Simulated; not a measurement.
The numbers below are computed, except where a source is named.
Correlation energies from several functionals, in hartree. Species: Rb+ [Kr]; N4+ [He] 2s1. Code: a radial shooting solver on a logarithmic mesh with Libxc functionals. Model: non-relativistic Kohn-Sham, r2SCAN, spin-polarised, spherical densities, point nucleus; meta-GGA in the generalised Kohn-Sham scheme. Every spin shell is full or empty, so the densities are truly spherical. Functionals are evaluated on that one density, not self-consistently.

| functional | Rb+ | N4+ |
|---|---|---|
| PW92 | -3.3273 | -0.21462 |
| Wigner | -1.9188 | -0.11375 |
| PBE | -1.7938 | -0.057131 |
| P86 | -2.0390 | -0.066079 |
| PW91 | -1.9452 | -0.069681 |
| AM05 | -3.0773 | -0.18790 |
| OP (B88) | -1.7164 | -0.078139 |
| TPSS | -1.7973 | -0.055270 |
| B95 | -2.1585 | -0.077256 |
| Tao-Mo | -1.7153 | -0.039838 |

Cost: of two timed runs behind this, the shorter took 0.13 s of wall time and the longer 0.24 s, on one thread (processor not recorded).
